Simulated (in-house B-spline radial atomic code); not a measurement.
Orbital energies and mean radii along the 77-electron series, configuration 1s2 2s2 2p6 3s2 3p6 3d10 4s2 4p6 4d10 4f14 5s2 5p6 5d3/2(4) 5d5/2(5). The effective charge is n√(-2ε), a non-relativistic measure. Computed with a radial B-spline atomic code at the basis-set limit: Dirac-Hartree-Fock, jj configuration that fills j = l - 1/2 first, finite nuclei.

| ion | Z | energy of 5d5/2 (Eh) | mean radius of 5d5/2 (bohr) | energy of 4f5/2 (Eh) | mean radius of 4f5/2 (bohr) | effective charge of 5d5/2 |
| --- | --- | --- | --- | --- | --- | --- |
| Pt+ | 78 | -0.69086 | 1.6542 | -3.7156 | 0.5092 | 5.8773 |
| Au2+ | 79 | -1.1999 | 1.5051 | -4.6725 | 0.4923 | 7.7457 |
| Hg3+ | 80 | -1.7809 | 1.3948 | -5.7344 | 0.47666 | 9.4362 |
| Tl4+ | 81 | -2.4249 | 1.3073 | -6.8895 | 0.46213 | 11.011 |
| Pb5+ | 82 | -3.1268 | 1.2349 | -8.1306 | 0.44858 | 12.504 |
| Bi6+ | 83 | -3.883 | 1.1731 | -9.4531 | 0.43592 | 13.934 |
| Po7+ | 84 | -4.6911 | 1.1194 | -10.854 | 0.42404 | 15.315 |
| At8+ | 85 | -5.5493 | 1.0719 | -12.33 | 0.41288 | 16.657 |
| Rn9+ | 86 | -6.4561 | 1.0294 | -13.879 | 0.40235 | 17.967 |
| Fr10+ | 87 | -7.4104 | 0.99106 | -15.501 | 0.39241 | 19.249 |
| Ra11+ | 88 | -8.4115 | 0.95613 | -17.194 | 0.38299 | 20.508 |

**Question.** How does the screening of 5d5/2 change?

**Answer.** Z less the effective charge goes from 72.12 at Z = 78 to 67.49 at Z = 88; as the effective charge is taken from the energy by the non-relativistic formula, relativistic binding enters this too.

Time and hardware: 11 timed runs behind this took 0.94 to 1.7 s of wall time each (median 1.2 s), on one thread (processor not recorded).
